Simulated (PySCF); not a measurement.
# Static response to an electric field

Compound: C₄H₅FO₂.
Structure used (GFN2-xTB), in Å, numbered top down from 1:
```xyz
12
C4H5FO2 angstrom
O     -1.2563    1.9853    0.2050
C     -0.5925    1.0039    0.0647
C     -1.0376   -0.4368   -0.0129
C      0.2788   -1.2114   -0.0965
O      1.2459   -0.2801   -0.5883
C      0.9447    0.9543   -0.0920
F      1.4850    1.1193    1.1800
H     -1.6477   -0.7001    0.8492
H     -1.6434   -0.5633   -0.9118
H      0.2594   -2.0429   -0.7996
H      0.5891   -1.5723    0.8908
H      1.3758    1.7436   -0.7147
```

Level: PBE0/def2-SVPD (PySCF), static field, nuclei fixed, core orbitals frozen in the response. The polarisability tensor in these axes (au):

```
x   52.86 -0.99 -0.14
y   -0.99 59.62  1.65
z   -0.14  1.65 43.42
```

Diagonalise the tensor; give its mean and Δα, where Δα² is half the sum of the squared differences of the eigenvalues.

Principal values 43.25, 52.72 and 59.92 au; mean 51.96 au = 7.70 Å³ = 8.57 × 10⁻⁴⁰ C²·m²/J; Δα = 14.48 au (28 % of the mean).

What is the dipole moment, and where does it point?

(-0.81, -2.86, -1.09) D, 3.17 D in size, pointing from the negative to the positive side. Measured along this direction, the outermost atoms are F7 and H12 at the negative end and H10 at the positive end.

What would n − 1 = 2πNα be for an ideal gas of these molecules at 350 K and 1 atm, electronic part alone?

N = p/kT = 2.0968 × 10¹⁹ cm⁻³, so n − 1 = 2π × N × 7.70 × 10⁻²⁴ cm³ = 1015 × 10⁻⁶ at long wavelengths.

What molar refraction does this α imply?

Lorentz–Lorenz: R = (4π/3)N_A α = 2.5225 cm³/(mol·Å³) × 7.70 Å³ = 19.4 cm³/mol, in the limit of long wavelengths.

What depolarisation ratio follows for Rayleigh scattering of linearly polarised light, taking the static tensor?

ρ = 3Δα²/(45ᾱ² + 4Δα²) = 629.4/(121512 + 839.2) = 0.00514.

Isolated species at its GFN2-xTB geometry (one conformer only).

Run time: the TDDFT PBE0/def2-SVPD run behind this (12 atoms in its input) needed 23 s on one thread (processor not recorded).
